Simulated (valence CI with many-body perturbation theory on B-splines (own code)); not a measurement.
**E1 line list for Th26+**

Method: relativistic CI+MBPT: four valence electrons over a frozen Dirac-Fock core [Kr] 4d10 4f14, a basis of 11 s, 11 p, 9 d, 7 f, 5 g, 2 h, 1 i functions for each j, with the one-electron correlation potential Σ1, the two-electron term Σ2, the three-electron term Σ3, Breit, model QED; selected CI, second order for the rest (own B-spline code, finite nucleus).

The last digits are not significant, and no measured levels were compared; by estimate large intervals hold to a few tenths of a per cent, small ones and those within an open d or f shell to about a per cent. The list stops below the first excitations out of the core.

Lines 1 to 8 of 8 in falling wavelength, among levels below 135.49 eV, chosen from the strongest by gf and those to the six lowest levels. Wavelengths and rates use the calculated energies. Electric multipoles are in the length gauge, E1 and E2 with the static RPA response of the core. Weak lines are less certain than strong ones. Lines between different terms over intervals too small for the method are left out, as are lines whose strength nearly cancels. The highest levels of a list are the least certain.

Levels are named by their leading jj configuration (3d3/2^4 stands for four electrons in 3d with j = 3/2), which in mixed levels can hold well under half, so a name can repeat and another be missing.

```tsv
λ vac (nm)	Upper	Lower	A (s⁻¹)	log gf	Branch %
1508	(5s 5p1/2^2 5p3/2) J=2	(5s^2 5p3/2^2) J=2	1.72e+02	-4.53	0.0
346.2	(5s 5p1/2^2 5p3/2) J=1	(5s^2 5p3/2^2) J=0	9.82e+03	-4.28	0.0
138.2	(5s 5p1/2^2 5p3/2) J=1	(5s^2 5p3/2^2) J=2	6.29e+05	-3.27	0.0
20.94	(5s 5p1/2^2 5p3/2) J=2	(5s^2 5p1/2 5p3/2) J=2	6.80e+09	-0.65	45.5
20.10	(5s 5p1/2^2 5p3/2) J=2	(5s^2 5p1/2 5p3/2) J=1	8.15e+09	-0.61	54.5
18.40	(5s 5p1/2^2 5p3/2) J=1	(5s^2 5p1/2 5p3/2) J=2	2.24e+10	-0.47	9.4
17.75	(5s 5p1/2^2 5p3/2) J=1	(5s^2 5p1/2 5p3/2) J=1	5.80e+09	-1.09	2.4
9.818	(5s 5p1/2^2 5p3/2) J=1	(5s^2 5p1/2^2) J=0	2.10e+11	-0.04	88.2
```

(1) How does gf follow from A for the line at 346.2 nm?

## Answers

(1) gf = 1.4992 × (2J+1)_upper × A / σ², with σ = 28886 cm⁻¹ and 2J+1 = 3: gf = 5.29e-05.

The calculation behind this took 1.7 min on one thread of Arm Neoverse V1. The host was shared with other jobs.
